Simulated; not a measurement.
`C[N](C)[Sn]([OH])([N](C)C)[N](C)C`, relaxed with RKS PBE-D4/def2-SVP from a rough embedded geometry. The force threshold is 0.03 eV/Å; the program also tests the step.

Charge 0, multiplicity 1. Sn takes the def2 core potential.

Start:

```xyz
30

C    -0.972    2.054   -1.742
N    -1.084    0.624   -1.562
C    -0.432   -0.102   -2.677
Sn   -0.154    0.178    0.291
O    -0.199    1.750    1.449
N    -1.087   -1.443    1.106
C    -1.099   -1.243    2.587
C    -2.468   -1.519    0.628
N     1.839   -0.364   -0.155
C     2.633    0.886   -0.308
C     2.370   -1.123    0.966
H    -1.523    2.309   -2.738
H     0.044    2.420   -1.901
H    -1.526    2.593   -1.014
H    -0.481   -1.210   -2.438
H    -1.003    0.056   -3.607
H     0.597    0.177   -2.748
H     0.231    2.448    0.937
H    -1.560   -2.115    3.070
H    -1.647   -0.325    2.785
H    -0.049   -1.150    2.916
H    -2.390   -1.698   -0.467
H    -3.034   -0.543    0.802
H    -2.990   -2.367    1.062
H     2.245    1.488   -1.120
H     3.665    0.662   -0.559
H     2.620    1.496    0.619
H     1.759   -2.068    1.090
H     2.295   -0.516    1.942
H     3.399   -1.357    0.782
```

(1) How much energy does the relaxation release, and in how many steps? (Estimate.)

(2) Which bonds change most? (An estimate is asked.)

(3) Give the relaxed structure. (Best estimate.)

Answers

(1) The program gave: 24.70 kcal/mol, in 23 steps, 1 of them rejected.

(2) The program gave: Sn4–O5 from 1.953 to 2.027 Å; N2–Sn4 from 2.120 to 2.049 Å; Sn4–N9 from 2.113 to 2.053 Å; C1–H14 from 1.062 to 1.110 Å.

(3) Computed: 
```xyz
30

C    -1.576    1.869   -1.831
N    -0.421    1.026   -1.600
C    -0.062    0.156   -2.702
Sn    0.015    0.446    0.316
O    -0.285    2.085    1.471
N    -1.155   -1.049    1.120
C    -1.249   -1.130    2.567
C    -2.411   -1.313    0.440
N     1.930   -0.281    0.188
C     2.987    0.632   -0.194
C     2.335   -1.337    1.093
H    -2.515    1.300   -2.056
H    -1.400    2.551   -2.698
H    -1.770    2.506   -0.943
H     0.819   -0.461   -2.429
H    -0.885   -0.540   -3.014
H     0.210    0.754   -3.605
H     0.304    2.803    1.167
H    -1.576   -2.153    2.870
H    -1.974   -0.407    3.021
H    -0.261   -0.951    3.039
H    -2.293   -1.202   -0.658
H    -3.255   -0.648    0.759
H    -2.740   -2.363    0.632
H     2.607    1.383   -0.919
H     3.813    0.078   -0.702
H     3.452    1.183    0.664
H     1.474   -2.001    1.315
H     2.754   -0.971    2.067
H     3.128   -1.967    0.622
```
